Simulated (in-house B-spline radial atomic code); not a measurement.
Radial electron density of Rn, [Xe] 4f14 5d10 6s2 6p6. Method: scalar-relativistic (X2C) AM05, spin-polarised, spherical fractional occupations, Fermi nucleus of rms radius 5.6915 fm. Calculated with a radial B-spline atomic code at the basis-set limit.

One-electron X2C: radii and densities carry no picture-change correction, so inner-shell <1/r> comes out high (for 1s by about 2 % at Z = 33, 5 % at 54, 10 % at 75, 30 % at 118) and <r> low.

Columns: r (bohr), 4πr²n(r) (electrons per bohr), bar.

```
0.000233    4.286 #
0.000291     5.74 ##
0.000364    7.655 ##
0.000455    10.14 ###
0.000569    13.38 ####
0.000712    17.55 #####
0.000891    22.88 ######
 0.00111    29.46 ########
 0.00139    37.79 ##########
 0.00174    47.91 #############
 0.00218    59.91 ################
 0.00273    73.52 ####################
 0.00341    88.03 ########################
 0.00427    102.7 ############################
 0.00534    115.6 ###############################
 0.00668    124.8 ##################################
 0.00836    128.4 ###################################
  0.0105    125.3 ##################################
  0.0131    117.3 ################################
  0.0164    108.9 #############################
  0.0205    107.5 #############################
  0.0256    118.6 ################################
   0.032    140.7 ######################################
  0.0401    161.3 ###########################################
  0.0501    163.7 ############################################
  0.0627    145.9 #######################################
  0.0784    129.6 ###################################
  0.0981    137.6 #####################################
   0.123    155.6 ##########################################
   0.153    144.7 #######################################
   0.192    106.4 #############################
    0.24    91.56 #########################
     0.3    105.8 ############################
   0.376    100.2 ###########################
    0.47    65.51 ##################
   0.588    39.06 ###########
   0.736    31.44 ########
    0.92    25.34 #######
    1.15    15.98 ####
    1.44    9.258 ##
     1.8    6.261 ##
    2.25    4.341 #
    2.82    2.459 #
    3.53    1.039 
    4.41   0.3174 
    5.52  0.06558 
     6.9  0.00873 
    8.63 0.0006681
```

On this grid the curve has 4 maxima, near 0.00836, 0.0501, 0.123, 0.3 bohr.

The 6p down radial function P(r) = rR(r), positive near the nucleus:

```tsv
r (bohr)	P
0.000569	0.0008363
0.000891	0.001553
0.00139	0.002922
0.00218	0.005615
0.00341	0.01081
0.00534	0.02064
0.00836	0.03821
0.0131	0.06629
0.0205	0.1012
0.032	0.12
0.0501	0.07284
0.0784	-0.06723
0.123	-0.1622
0.192	0.02298
0.3	0.2313
0.47	-0.08271
0.736	-0.3474
1.15	0.1638
1.8	0.6963
2.82	0.589
4.41	0.2264
6.9	0.03809
```

Cost: the calculation behind this took 0.52 s of wall time on one thread (processor not recorded).
